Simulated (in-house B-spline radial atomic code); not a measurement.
Orbital energies and mean radii along the 55-electron series, configuration 1s2 2s2 2p6 3s2 3p6 3d10 4s2 4p6 4d10 4f5/2(6) 4f7/2(3). The effective charge is n√(-2ε), a non-relativistic measure. Computed with an all-electron radial atomic-structure program (B-spline basis): Dirac-Hartree-Fock, jj configuration that fills j = l - 1/2 first, finite nuclei.

For ions that NIST doesn't list, the configuration is carried over from the isoelectronic series.

| ion | Z | energy of 4s1/2 (Eh) | mean radius of 4s1/2 (bohr) | energy of 4p1/2 (Eh) | mean radius of 4p1/2 (bohr) | effective charge of 4s1/2 |
| --- | --- | --- | --- | --- | --- | --- |
| Es44+ | 99 | -130.85 | 0.27674 | -123.92 | 0.27294 | 64.709 |
| Fm45+ | 100 | ? | ? | ? | ? | ? |
| Md46+ | 101 | -140.9 | 0.26763 | -133.68 | 0.26361 | 67.148 |
| No47+ | 102 | ? | ? | ? | ? | ? |
| Lr48+ | 103 | -151.43 | 0.25891 | -143.93 | 0.25469 | 69.612 |
| Rf49+ | 104 | -156.89 | 0.25468 | -149.24 | 0.25036 | 70.855 |
| Db50+ | 105 | -162.48 | 0.25054 | -154.68 | 0.24613 | 72.106 |
| Sg51+ | 106 | -168.2 | 0.24648 | -160.26 | 0.24198 | 73.364 |
| Bh52+ | 107 | -174.05 | 0.24249 | -165.97 | 0.23791 | 74.63 |

(1) Fill in the row of Fm45+.

(2) Fill in the row of No47+.

(3) How does the screening of 4s1/2 change?

## Answers

(1) energy of 4s1/2 (Eh): -135.82; mean radius of 4s1/2 (bohr): 0.27213; energy of 4p1/2 (Eh): -128.74; mean radius of 4p1/2 (bohr): 0.26822; effective charge of 4s1/2: 65.925.

(2) energy of 4s1/2 (Eh): -146.11; mean radius of 4s1/2 (bohr): 0.26322; energy of 4p1/2 (Eh): -138.74; mean radius of 4p1/2 (bohr): 0.2591; effective charge of 4s1/2: 68.377.

(3) Z less the effective charge goes from 34.29 at Z = 99 to 32.37 at Z = 107.

Time and hardware: 9 timed runs behind this took 0.5 to 2 s of wall time each (median 0.81 s), on one thread (processor not recorded).
